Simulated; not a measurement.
C₂H₆N (SMILES C[N]C), doublet, at a GFN2-xTB geometry. Base run: MP2/6-31G*.

Here is a job for the program.
Input:
```yaml
crystal:
  periodic: [false, false, false]
  atoms:
    - {symbol: C, position_ang: [1.21038693, -0.06406637, -0.15447247]}
    - {symbol: N, position_ang: [-0.03444764, 0.29146863, -0.69345432]}
    - {symbol: C, position_ang: [-1.17764586, 0.09419832, 0.09441112]}
    - {symbol: H, position_ang: [1.69188543, -0.78651789, -0.82594247]}
    - {symbol: H, position_ang: [1.17367087, -0.48123491, 0.86338227]}
    - {symbol: H, position_ang: [1.86282087, 0.81854994, -0.16149219]}
    - {symbol: H, position_ang: [-0.98869500, -0.34877932, 1.08415297]}
    - {symbol: H, position_ang: [-1.88247399, -0.53875757, -0.45942133]}
    - {symbol: H, position_ang: [-1.68933161, 1.05710944, 0.22084392]}
basis:
  gaussian:
    orbitals: 6-31G*
magnetization: {spin_polarized: true, initial_magnetization: 1}
correlation: {method: mp2}
```

Variants of this job, named by their change:

| change | ΔE vs base (kcal/mol) | SCF-reference <S^2> |
|---|---|---|
| base | 0.000 | 0.762 |
| charge = 0; multiplicity = 6 | 485.3 | 8.771 |
| charge = 1; multiplicity = 3 | [?] | [?] |
| charge = 2; multiplicity = 2 | 614.1 | 0.799 |
| charge = 1; multiplicity = 1 | 205.5 | 0.000 |
| charge = -1; multiplicity = 1 | [?] | 0.000 |
| charge = 0; multiplicity = 4 | 203.3 | 3.776 |

Complete the blanks.


- charge = 1; multiplicity = 3, ΔE vs base (kcal/mol): 210.4
- charge = 1; multiplicity = 3, SCF-reference <S^2>: 2.023
- charge = -1; multiplicity = 1, ΔE vs base (kcal/mol): 26.33

All states are at the same geometry, so the differences are vertical. Another spin state of an ion may lie lower. Anions depend strongly on diffuse functions, and one that lies above the neutral species isn't bound at this level. A row whose <S^2> is well above S(S+1) is a mixture of spin states.
